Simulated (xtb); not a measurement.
C₃H₉O₂Si (SMILES CO[Si](C)OC), doublet, at a GFN2-xTB geometry. Base run: GFN2-xTB (xtb).

Geometry (Å):
```xyz
15

C     -2.2731    -0.9274    -0.3178
O     -0.8915    -0.7648    -0.3046
Si     0.0188     0.3017     0.5601
C     -0.4143     2.1167     0.1879
O      1.5334     0.1001    -0.0081
C      2.1796    -1.0711    -0.3984
H     -2.7797     0.0149    -0.5426
H     -2.5178    -1.6584    -1.0900
H     -2.6305    -1.2937     0.6484
H     -0.4071     2.2892    -0.8872
H     -1.3994     2.3687     0.5674
H      0.3025     2.7901     0.6417
H      2.9862    -0.7988    -1.0813
H      1.4909    -1.7524    -0.9008
H      2.6048    -1.5753     0.4740
```
Charge 0, spin multiplicity 2.
All else is at xtb's defaults.
Base energy -20.88185 Eh.

Each row names what was changed in the base input (with any setting that the change needs).

| change | ΔE vs base (kcal/mol) | SCF cycles | dipole (D) |
|---|---|---|---|
| base | 0.000 | 12 | 1.35 |
| charge = -1; multiplicity = 1 | -105.2 | 12 | - |
| charge = 0; multiplicity = 4 | 187.3 | 22 | 3.35 |
| charge = 0; multiplicity = 6 | 413.9 | 17 | 5.29 |
| charge = 1; multiplicity = 3 | 321.7 | 17 | - |
| charge = 2; multiplicity = 2 | 686.4 | 20 | - |
| charge = 1; multiplicity = 1 | 246.8 | 13 | - |

All states are at the same geometry, so the differences are vertical. In GFN-xTB differences between charges lack an empirical shift and aren't ionisation energies, and spin states lack spin polarisation.
